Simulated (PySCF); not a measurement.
PySCF was given this input:
```python
from pyscf import gto, scf, mp

mol = gto.Mole()
mol.atom = '''
    C    -1.139456    0.253716   -0.272356
    C     0.375661    0.320014   -0.091012
    O     1.057546   -0.673674    0.339743
    H    -1.481807    1.152141   -0.776477
    H    -1.661404    0.151182    0.684314
    H    -1.346193   -0.622051   -0.883455
    H     0.611806    1.265735    0.437877
'''
mol.basis = 'pcseg-0'
mol.charge = 0
mol.spin = 2
mol.verbose = 3
mol.build()

mf = scf.UHF(mol)
mf.kernel()

pt = mp.MP2(mf, frozen=3)
pt.kernel()
print('E(MP2) = %.10f' % pt.e_tot)
```

Problem. Give the MP2 correlation energy at the level MP2/pcseg-0 run with PySCF.

Solution. -0.2572 Eh

Problem. What is the computed nuclear repulsion energy (MP2/pcseg-0)?

Solution. 68.0974 Eh

Problem. What SCF-reference HOMO energy does MP2/pcseg-0 give?

Solution. -9.24 eV

Problem. Predict the SCF-reference dipole moment from MP2/pcseg-0.

Solution. 2.08 D

Problem. Give the SCF-reference Mulliken (on the basis functions themselves) charges in atom order at the level MP2/pcseg-0.

Solution. C1 -0.73, C2 0.08, O3 -0.36, H4 0.26, H5 0.25, H6 0.26, H7 0.25

Problem. Give the SCF-reference <S^2> at the level MP2/pcseg-0.

Solution. 2.008

These values belong to the state on which the SCF converged, which isn't shown to be the lowest.
